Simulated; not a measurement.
[Cr(NO)(CN)5]3- (CrC5N6O³⁻), relaxed as a doublet with UKS PBE-D4/def2-SVP, starting from the GFN2-xTB (ALPB water) geometry. Force threshold 0.03 eV/Å.

A multiply charged anion in the gas phase is held together partly by the finite basis. The highest occupied level of the charge -3 doublet lies above zero (up to 6.49 eV). The electron is either unbound and held by the finite basis, or the level is raised by self-interaction error.

Start:

Cartesian coordinates in Å:
```
Cr -0.137 -0.102 -0.032
N -1.448 -1.071 -0.341
O -2.448 -1.809 -0.575
C 1.489 1.099 0.350
N 2.408 1.778 0.565
C 0.111 0.475 -1.965
N 0.210 0.774 -3.085
C -0.112 -0.474 1.965
N -0.141 -0.717 3.103
C 1.236 -1.574 -0.310
N 1.982 -2.451 -0.480
C -1.237 1.572 0.309
N -1.913 2.500 0.494
```

```json
{"step": "1", "energy (eV)": "-44548.3851", "largest force component (eV/Å)": "3.465", "SCF passes": "31"}
{"step": "2", "energy (eV)": "-44548.6793", "largest force component (eV/Å)": "1.424", "SCF passes": "28"}
{"step": "3", "energy (eV)": "-44548.7062", "largest force component (eV/Å)": "0.227", "SCF passes": "29"}
{"step": "4", "energy (eV)": "-44548.7075", "largest force component (eV/Å)": "0.032", "SCF passes": "30"}
{"step": "5", "energy (eV)": "-44548.7076", "largest force component (eV/Å)": "0.009", "SCF passes": "28"}
```

Force components are those of the run's own axes.

End:

Cartesian coordinates in Å:
```
Cr -0.127 -0.094 -0.030
N -1.444 -1.068 -0.339
O -2.400 -1.774 -0.564
C 1.556 1.151 0.366
N 2.493 1.844 0.586
C 0.097 0.473 -2.020
N 0.177 0.762 -3.169
C -0.132 -0.499 2.012
N -0.182 -0.766 3.167
C 1.251 -1.627 -0.322
N 1.991 -2.538 -0.500
C -1.286 1.601 0.313
N -1.996 2.534 0.498
```

By distances, no bond broke or formed. The bond that changes most is Cr1–C4, from 2.06 to 2.13 Å (atoms count from 1).

No frequencies were taken in this run, so the end may be a saddle point.

Hardware: 6 threads of Intel Xeon on a shared host. Wall time 15 s.
